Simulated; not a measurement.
## Nudged elastic band run: BFH5N2

Input file:

```yaml
crystal:
  periodic: [false, false, false]
  atoms:
    - { symbol: B, position_ang: [0.007625, 0.114202, -0.288685] }
    - { symbol: F, position_ang: [-0.00146, 0.378242, 1.024959] }
    - { symbol: "N", position_ang: [1.252595, 0.120408, -0.951269] }
    - { symbol: H, position_ang: [1.372305, -0.063452, -1.920139] }
    - { symbol: H, position_ang: [2.097868, 0.312497, -0.46403] }
    - { symbol: "N", position_ang: [-1.228537, -0.149908, -0.914139] }
    - { symbol: H, position_ang: [-2.080522, -0.140954, -0.401874] }
    - { symbol: H, position_ang: [-1.334886, -0.35629, -1.880116] }
    - { symbol: H, position_ang: [-0.084987, -0.214746, 4.445293] }
magnetization:
  spin_polarized: true
  initial_magnetization: 1
basis:
  gaussian: { orbitals: "6-31G*" }
hamiltonian:
  xc: hf
neb:
  order_check: false
  images: 7
  f_tol: 0.03
  max_iterations: 60
  final_atoms:
    - { symbol: B, position_ang: [-0.15102718, -0.77436789, -0.7252169] }
    - { symbol: F, position_ang: [0.4269868, 0.36720724, 2.4237675] }
    - { symbol: "N", position_ang: [1.03108677, -0.0790217, -0.30947991] }
    - { symbol: H, position_ang: [1.89728681, -0.57369207, -0.31651336] }
    - { symbol: H, position_ang: [1.16082494, 0.87759432, -0.57854505] }
    - { symbol: "N", position_ang: [-1.35064376, -0.15475026, -1.07582857] }
    - { symbol: H, position_ang: [-2.17270345, -0.67240263, -1.28780294] }
    - { symbol: H, position_ang: [-1.50431045, 0.83082672, -1.03028761] }
    - { symbol: H, position_ang: [0.66250053, 0.17860526, 1.54990684] }
  initial_path:
    images:
      - { positions_ang: [[0.007625, 0.114202, -0.288685], [-0.00146, 0.378242, 1.024959], [1.252595, 0.120408, -0.951269], [1.372305, -0.063452, -1.920139], [2.097868, 0.312497, -0.46403], [-1.228537, -0.149908, -0.914139], [-2.080522, -0.140954, -0.401874], [-1.334886, -0.35629, -1.880116], [-0.084987, -0.214746, 4.445293]] }
      - { positions_ang: [[0.00566101, 0.0860751, -0.21651619], [-0.00175734, 0.28853913, 1.1611913], [1.2751624, 0.09670375, -0.90676702], [1.48723563, -0.26845731, -1.69361766], [2.01646243, 0.47212235, -0.61334064], [-1.25663747, -0.12235908, -0.87976867], [-2.05787805, -0.32345946, -0.46882045], [-1.40337519, -0.07640915, -1.76378266], [-0.06487242, -0.15275633, 4.03142198]] }
      - { positions_ang: [[0.00369703, 0.05794821, -0.14434737], [-0.00205469, 0.19883625, 1.2974236], [1.2977298, 0.0729995, -0.86226503], [1.60216626, -0.47346262, -1.46709631], [1.93505686, 0.63174769, -0.76265129], [-1.28473794, -0.09481015, -0.84539835], [-2.0352341, -0.50596492, -0.53576689], [-1.47186438, 0.2034717, -1.64744931], [-0.04475783, -0.09076665, 3.61755095]] }
      - { positions_ang: [[0.00173304, 0.02982131, -0.07217856], [-0.00235203, 0.10913338, 1.4336559], [1.3202972, 0.04929525, -0.81776305], [1.71709689, -0.67846793, -1.24057497], [1.85365129, 0.79137304, -0.91196193], [-1.31283841, -0.06726123, -0.81102802], [-2.01259015, -0.68847039, -0.60271334], [-1.54035358, 0.48335255, -1.53111597], [-0.02464325, -0.02877698, 3.20367993]] }
      - { positions_ang: [[-0.00023095, 0.00169442, -9.75e-06], [-0.00264938, 0.01943051, 1.5698882], [1.3428646, 0.025591, -0.77326106], [1.83202752, -0.88347324, -1.01405362], [1.77224572, 0.95099838, -1.06127257], [-1.34093888, -0.03971231, -0.77665769], [-1.9899462, -0.87097585, -0.66965979], [-1.60884277, 0.7632334, -1.41478262], [-0.00452867, 0.03321269, 2.78980891]] }
      - { positions_ang: [[-0.03793001, -0.19232116, -0.18131154], [0.10475967, 0.10637469, 1.78335803], [1.26492014, -0.00056218, -0.65731577], [1.84834234, -0.80602795, -0.83966856], [1.61939053, 0.93264737, -0.94059069], [-1.3433651, -0.0684718, -0.85145041], [-2.03563551, -0.82133254, -0.82419558], [-1.58270969, 0.78013173, -1.31865887], [0.16222863, 0.06956083, 2.47983339]] }
      - { positions_ang: [[-0.07562906, -0.38633674, -0.36261332], [0.21216871, 0.19331888, 1.99682785], [1.18697568, -0.02671535, -0.54137049], [1.86465716, -0.72858266, -0.66528349], [1.46653533, 0.91429635, -0.81990881], [-1.34579132, -0.09723128, -0.92624313], [-2.08132483, -0.77168924, -0.97873136], [-1.55657661, 0.79703006, -1.22253512], [0.32898593, 0.10590898, 2.16985787]] }
      - { positions_ang: [[-0.11332812, -0.58035231, -0.54391511], [0.31957775, 0.28026306, 2.21029768], [1.10903123, -0.05286853, -0.4254252], [1.88097199, -0.65113736, -0.49089843], [1.31368014, 0.89594534, -0.69922693], [-1.34821754, -0.12599077, -1.00103585], [-2.12701414, -0.72204593, -1.13326715], [-1.53044353, 0.81392839, -1.12641137], [0.49574323, 0.14225712, 1.85988236]] }
      - { positions_ang: [[-0.15102718, -0.77436789, -0.7252169], [0.4269868, 0.36720724, 2.4237675], [1.03108677, -0.0790217, -0.30947991], [1.89728681, -0.57369207, -0.31651336], [1.16082494, 0.87759432, -0.57854505], [-1.35064376, -0.15475026, -1.07582857], [-2.17270345, -0.67240263, -1.28780294], [-1.50431045, 0.83082672, -1.03028761], [0.66250053, 0.17860526, 1.54990684]] }
```

Run as:

```bash
$ dft run input.yaml --threads 1 --pin off --max-ram 2048MiB --backend cpu --events-out ev --progress --plain --runs-dir out
```

Output, in part (warnings, iteration lines):

```
NEB end point (image 0): max|allowed force component| = 7.841e-3 eV/Å (the criterion of neb.relax_end_points is 1.000e-2)
NEB end point (image 8): max|allowed force component| = 1.856e-2 eV/Å (the criterion of neb.relax_end_points is 1.000e-2)
NEB iter   1: max|band force component| = 1.204e3 eV/Å  barrier→ = 200.5023 eV  barrier← = 198.9337 eV  Δτ_max = 0.1995 Å  (378 SCF iters)
NEB iter   2: max|band force component| = 9.538e2 eV/Å  barrier→ = 152.1293 eV  barrier← = 150.5607 eV  Δτ_max = 0.1956 Å  (263 SCF iters)
NEB iter   3: max|band force component| = 2.966e2 eV/Å  barrier→ = 53.7872 eV  barrier← = 52.2186 eV  Δτ_max = 0.2000 Å  (257 SCF iters)
NEB iter   4: max|band force component| = 1.759e2 eV/Å  barrier→ = 35.0309 eV  barrier← = 33.4623 eV  Δτ_max = 0.1989 Å  (250 SCF iters)
NEB iter   5: max|band force component| = 8.622e1 eV/Å  barrier→ = 16.1151 eV  barrier← = 14.5465 eV  Δτ_max = 0.1984 Å  (249 SCF iters)
NEB iter   6: max|band force component| = 5.315e1 eV/Å  barrier→ = 8.7134 eV  barrier← = 7.1448 eV  Δτ_max = 0.1956 Å  (249 SCF iters)
NEB iter   7: max|band force component| = 2.363e1 eV/Å  barrier→ = 5.0359 eV  barrier← = 3.4673 eV  Δτ_max = 0.1964 Å  (245 SCF iters)
NEB iter   8: max|band force component| = 2.231e1 eV/Å  barrier→ = 7.5709 eV  barrier← = 6.0023 eV  Δτ_max = 0.1034 Å  (274 SCF iters)
NEB iter   9: max|band force component| = 8.351e0 eV/Å  barrier→ = 4.2877 eV  barrier← = 2.7190 eV  Δτ_max = 0.1987 Å  (256 SCF iters)
NEB iter  10: max|band force component| = 1.141e1 eV/Å  barrier→ = 3.3367 eV  barrier← = 1.7681 eV  Δτ_max = 0.1001 Å  (249 SCF iters)
NEB iter  11: max|band force component| = 8.356e0 eV/Å  barrier→ = 2.8108 eV  barrier← = 1.2422 eV  Δτ_max = 0.1008 Å  (245 SCF iters)
NEB iter  12: max|band force component| = 3.891e0 eV/Å  barrier→ = 2.2289 eV  barrier← = 0.6603 eV  Δτ_max = 0.2000 Å  (248 SCF iters)
NEB iter  13: max|band force component| = 2.056e0 eV/Å  barrier→ = 1.9776 eV  barrier← = 0.4089 eV  Δτ_max = 0.1976 Å  (239 SCF iters)
NEB iter  14: max|band force component| = 8.008e-1 eV/Å  barrier→ = 1.9492 eV  barrier← = 0.3806 eV  Δτ_max = 0.1995 Å  (247 SCF iters)
NEB iter  15: max|band force component| = 6.738e-1 eV/Å  barrier→ = 1.9196 eV  barrier← = 0.3510 eV  Δτ_max = 0.2000 Å  (246 SCF iters)
NEB iter  16: max|band force component| = 3.301e1 eV/Å  barrier→ = 7.7925 eV  barrier← = 6.2239 eV  Δτ_max = 0.1010 Å  (256 SCF iters)
NEB iter  17: max|band force component| = 1.224e1 eV/Å  barrier→ = 3.4183 eV  barrier← = 1.8497 eV  Δτ_max = 0.2000 Å  (249 SCF iters)
NEB iter  18: max|band force component| = 1.677e1 eV/Å  barrier→ = 6.5940 eV  barrier← = 5.0254 eV  Δτ_max = 0.1002 Å  (269 SCF iters)
NEB iter  19: max|band force component| = 8.924e0 eV/Å  barrier→ = 3.3859 eV  barrier← = 1.8173 eV  Δτ_max = 0.2000 Å  (251 SCF iters)
NEB iter  20: max|band force component| = 8.701e0 eV/Å  barrier→ = 2.6921 eV  barrier← = 1.1235 eV  Δτ_max = 0.2000 Å  (252 SCF iters)
NEB iter  21: max|band force component| = 1.707e0 eV/Å  barrier→ = 2.0244 eV  barrier← = 0.4558 eV  Δτ_max = 0.1999 Å  (245 SCF iters)
NEB iter  22: max|band force component| = 1.125e0 eV/Å  barrier→ = 1.9622 eV  barrier← = 0.3936 eV  Δτ_max = 0.2000 Å  (244 SCF iters)
NEB iter  23: max|band force component| = 9.839e-1 eV/Å  barrier→ = 1.9965 eV  barrier← = 0.4279 eV  Δτ_max = 0.2000 Å  (239 SCF iters)
NEB iter  24: max|band force component| = 1.227e0 eV/Å  barrier→ = 2.0437 eV  barrier← = 0.4751 eV  Δτ_max = 0.1009 Å  (241 SCF iters)
NEB iter  25: max|band force component| = 9.515e-1 eV/Å  barrier→ = 2.0561 eV  barrier← = 0.4875 eV  Δτ_max = 0.1006 Å  (248 SCF iters)
NEB iter  26: max|band force component| = 1.281e0 eV/Å  barrier→ = 2.0757 eV  barrier← = 0.5071 eV  Δτ_max = 0.1007 Å  (243 SCF iters)
NEB iter  27: max|band force component| = 1.118e0 eV/Å  barrier→ = 2.0502 eV  barrier← = 0.4816 eV  Δτ_max = 0.2000 Å  (245 SCF iters)
NEB iter  28: max|band force component| = 6.761e-1 eV/Å  barrier→ = 2.0708 eV  barrier← = 0.5022 eV  Δτ_max = 0.2000 Å  (242 SCF iters)
NEB iter  29: max|band force component| = 8.108e-1 eV/Å  barrier→ = 2.1852 eV  barrier← = 0.6166 eV  Δτ_max = 0.2000 Å  (246 SCF iters)
NEB iter  30: max|band force component| = 8.241e-1 eV/Å  barrier→ = 2.2868 eV  barrier← = 0.7182 eV  Δτ_max = 0.2000 Å  (243 SCF iters)
NEB iter  31: max|band force component| = 7.458e-1 eV/Å  barrier→ = 2.4234 eV  barrier← = 0.8548 eV  Δτ_max = 0.2000 Å  (245 SCF iters)
NEB iter  32: max|band force component| = 1.611e0 eV/Å  barrier→ = 2.4214 eV  barrier← = 0.8528 eV  Δτ_max = 0.1008 Å  (240 SCF iters)
NEB iter  33: max|band force component| = 9.459e-1 eV/Å  barrier→ = 2.3546 eV  barrier← = 0.7859 eV  Δτ_max = 0.2000 Å  (246 SCF iters)
NEB iter  34: max|band force component| = 1.274e0 eV/Å  barrier→ = 2.2553 eV  barrier← = 0.6867 eV  Δτ_max = 0.2000 Å  (240 SCF iters)
NEB iter  35: max|band force component| = 1.436e0 eV/Å  barrier→ = 2.2415 eV  barrier← = 0.6729 eV  Δτ_max = 0.2000 Å  (244 SCF iters)
NEB iter  36: max|band force component| = 1.614e0 eV/Å  barrier→ = 2.2109 eV  barrier← = 0.6423 eV  Δτ_max = 0.2000 Å  (239 SCF iters)
NEB iter  37: max|band force component| = 2.331e0 eV/Å  barrier→ = 2.3568 eV  barrier← = 0.7882 eV  Δτ_max = 0.2000 Å  (240 SCF iters)
NEB iter  38: max|band force component| = 2.583e0 eV/Å  barrier→ = 2.2903 eV  barrier← = 0.7217 eV  Δτ_max = 0.2000 Å  (241 SCF iters)
NEB iter  39: max|band force component| = 4.197e0 eV/Å  barrier→ = 2.2999 eV  barrier← = 0.7313 eV  Δτ_max = 0.1011 Å  (246 SCF iters)
NEB iter  40: max|band force component| = 2.019e0 eV/Å  barrier→ = 2.0649 eV  barrier← = 0.4963 eV  Δτ_max = 0.2000 Å  (234 SCF iters)
NEB iter  41: max|band force component| = 2.088e0 eV/Å  barrier→ = 2.1435 eV  barrier← = 0.5748 eV  Δτ_max = 0.2000 Å  (240 SCF iters)
NEB iter  42: max|band force component| = 2.783e0 eV/Å  barrier→ = 2.5224 eV  barrier← = 0.9538 eV  Δτ_max = 0.1965 Å  (248 SCF iters)
NEB iter  43: max|band force component| = 3.488e0 eV/Å  barrier→ = 3.0703 eV  barrier← = 1.5016 eV  Δτ_max = 0.1983 Å  (249 SCF iters)
NEB iter  44: max|band force component| = 4.063e0 eV/Å  barrier→ = 4.3457 eV  barrier← = 2.7771 eV  Δτ_max = 0.1958 Å  (243 SCF iters)
NEB iter  45: max|band force component| = 4.173e0 eV/Å  barrier→ = 5.3903 eV  barrier← = 3.8217 eV  Δτ_max = 0.1967 Å  (240 SCF iters)
NEB iter  46: max|band force component| = 3.893e0 eV/Å  barrier→ = 6.0584 eV  barrier← = 4.4898 eV  Δτ_max = 0.1991 Å  (249 SCF iters)
NEB iter  47: max|band force component| = 4.222e0 eV/Å  barrier→ = 6.5458 eV  barrier← = 4.9772 eV  Δτ_max = 0.1992 Å  (241 SCF iters)
NEB iter  48: max|band force component| = 3.939e0 eV/Å  barrier→ = 6.7661 eV  barrier← = 5.1975 eV  Δτ_max = 0.1970 Å  (244 SCF iters)
NEB iter  49: max|band force component| = 3.838e0 eV/Å  barrier→ = 6.6070 eV  barrier← = 5.0384 eV  Δτ_max = 0.1971 Å  (245 SCF iters)
NEB iter  50: max|band force component| = 4.474e0 eV/Å  barrier→ = 6.4545 eV  barrier← = 4.8858 eV  Δτ_max = 0.1996 Å  (248 SCF iters)
NEB iter  51: max|band force component| = 3.937e0 eV/Å  barrier→ = 6.0574 eV  barrier← = 4.4888 eV  Δτ_max = 0.2000 Å  (259 SCF iters)
NEB iter  52: max|band force component| = 4.634e0 eV/Å  barrier→ = 5.3042 eV  barrier← = 3.7356 eV  Δτ_max = 0.2000 Å  (253 SCF iters)
NEB iter  53: max|band force component| = 3.357e0 eV/Å  barrier→ = 4.2703 eV  barrier← = 2.7017 eV  Δτ_max = 0.1987 Å  (265 SCF iters)
NEB iter  54: max|band force component| = 3.215e0 eV/Å  barrier→ = 3.7529 eV  barrier← = 2.1842 eV  Δτ_max = 0.2000 Å  (275 SCF iters)
NEB iter  55: max|band force component| = 2.942e0 eV/Å  barrier→ = 3.9021 eV  barrier← = 2.3335 eV  Δτ_max = 0.1943 Å  (277 SCF iters)
NEB iter  56: max|band force component| = 3.991e0 eV/Å  barrier→ = 3.9010 eV  barrier← = 2.3324 eV  Δτ_max = 0.2000 Å  (278 SCF iters)
NEB iter  57: max|band force component| = 5.361e0 eV/Å  barrier→ = 3.7566 eV  barrier← = 2.1880 eV  Δτ_max = 0.2000 Å  (269 SCF iters)
NEB iter  58: max|band force component| = 6.530e0 eV/Å  barrier→ = 3.3468 eV  barrier← = 1.7782 eV  Δτ_max = 0.2000 Å  (268 SCF iters)
NEB iter  59: max|band force component| = 7.126e0 eV/Å  barrier→ = 3.1643 eV  barrier← = 1.5957 eV  Δτ_max = 0.1989 Å  (248 SCF iters)
NEB iter  60: max|band force component| = 6.249e0 eV/Å  barrier→ = 2.7395 eV  barrier← = 1.1709 eV  Δτ_max = 0.1995 Å  (255 SCF iters)
Error: NEB band did not converge after 60 iterations: max|band force component| = 6.25e0 eV/Å (threshold 3.0e-2); raise `neb.max_iterations` in a new run, which can start from the last band evaluated (`neb.initial_path`, with `crystal.atoms` and `neb.final_atoms` set to its first and last images), …
```

The run ended unconverged. The band didn't meet its force threshold, so its energies are provisional: the largest band force was still 6.25 eV/Å, and over the last iterations the top moved between 2.74 and 3.35 eV. Neighbouring images lie up to 4.2 Å apart, so the band is torn or far too coarse.

Final band (atoms are numbered from 1 in the order of the input):

| image | path coordinate (Å) | energy (kJ/mol) | B1–F2 (Å) | F2–H9 (Å) |
| --- | --- | --- | --- | --- |
| 0 | 0.00 | 0.0 | 1.34 | 3.47 |
| 1 | 4.17 | -0.1 | 1.34 | 4.52 |
| 2 | 8.34 | 4.8 | 1.34 | 4.47 |
| 3 | 12.32 | 111.2 | 1.35 | 6.37 |
| 4 | 15.70 | 0.0 | 1.34 | 3.82 |
| 5 | 19.09 | 264.3 | 2.73 | 0.91 |
| 6 | 22.40 | 188.8 | 2.97 | 0.92 |
| 7 | 25.62 | 176.1 | 3.22 | 0.88 |
| 8 | 28.83 | 151.3 | 3.40 | 0.92 |

Time of the run: 3.4 min on 1 thread of AMD EPYC 9R45 96-Core Processor (Zen 5), on a shared host, peak memory 0.16 GiB.
